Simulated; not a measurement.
Reaction (substitution at a C–C bond): `CCCCS` + `[OH][Sn][Br]` → `C[O][Sn][Br]` + `CCCS`

Calculated with an electronic-structure code (gas phase, PBE0-D4/def2-TZVP geometries, no zero-point term in ΔE). CBS: MP2 limit from def2 TZ/QZ plus the TZ coupled-cluster correction, frozen cores. def2 core potentials past Kr. For Br, Sn outer-core shells are correlated without core-valence functions, which leaves a few kJ/mol of doubt a bond. Scalar relativity is left out up to krypton. Each species was taken in one conformer, which may not be the lowest.

`CCCCS`:

```xyz
15

C    -1.739   -0.166   -1.306
C    -1.028    0.132    0.003
C     0.459   -0.184   -0.054
C     1.169    0.122    1.251
S     2.929   -0.303    1.263
H    -1.319    0.423   -2.125
H    -2.805    0.065   -1.244
H    -1.643   -1.221   -1.575
H    -1.165    1.187    0.266
H    -1.489   -0.446    0.813
H     0.925    0.393   -0.861
H     0.611   -1.238   -0.306
H     0.743   -0.470    2.066
H     1.051    1.172    1.527
H     3.301    0.534    0.281
```

`[OH][Sn][Br]`:

Cartesian coordinates in Å:
```
O -0.691 0.283 -0.698
Sn 0.989 0.393 0.333
Br 0.510 -1.653 1.718
H -0.809 0.977 -1.353
```

`C[O][Sn][Br]`:

Z-matrix (Å, degrees):
```
C
O 1 1.404
H 1 1.095 2 109.5
H 1 1.095 2 112.5 3 120.8
H 1 1.095 2 109.5 3 -118.4
Sn 2 1.958 1 132.6 3 -120.8
Br 6 2.546 2 99.3 1 0.0
```

`CCCS`:

```xyz
12

C    -1.312    0.149   -0.287
C    -0.108    0.659    0.482
C     1.074   -0.295    0.480
S     1.850   -0.564   -1.137
H    -1.642   -0.823    0.093
H    -1.085    0.038   -1.350
H    -2.154    0.840   -0.203
H    -0.390    0.836    1.527
H     0.212    1.623    0.076
H     1.883    0.102    1.097
H     0.799   -1.264    0.904
H     0.872   -1.302   -1.682
```

```csv
species,MP2/def2-TZVPP energy (Eh)
`CCCCS`,-555.78556
`[OH][Sn][Br]`,-2862.15983
`C[O][Sn][Br]`,-2901.36452
`CCCS`,-516.56280
```

Work out ΔE.

ΔE = (-2901.36452) + (-516.56280) − (-555.78556) − (-2862.15983) = 0.01807 Eh = +47.4 kJ/mol. CCSD(T)/CBS gives +45.7 kJ/mol.

Largest T1 diagnostic among the species: 0.015.

In def2-TZVPP, CCSD(T) changes the Hartree–Fock value by +3.5 kJ/mol (the triples alone add −0.9 kJ/mol) and MP2 changes it by +6.8 kJ/mol. The D4 term adds −3.5 kJ/mol with B3LYP and −1.8 kJ/mol with PBE0; it sums over pairs of atoms, weighted by their polarisabilities, and B3LYP, whose exchange is more repulsive, gets the larger term. From PBE to PBE0 (25 % exact exchange), in def2-TZVPP and without D4, ΔE moves by +3.7 kJ/mol.

B3LYP here is the variant with VWN-RPA as its local correlation; programs differ in this.

Wall times of runs on species here (4 to 15 atoms): PBE0-D4/def2-TZVPP single point (4 runs), 1.1 to 4.6 s each; PBE0-D4/def2-TZVP relaxation (4 runs), 13 to 26 s each; PBE0-D4/def2-TZVP vibrational analysis (3 runs), 42 s to 4.7 min each; CCSD(T)/def2-TZVPP single point (4 runs), 41 s to 18 min each. They ran on 2 to 4 threads of various AMD EPYC, Arm Neoverse and Intel Xeon processors (where recorded). Some hosts were shared, and the program was a development build.
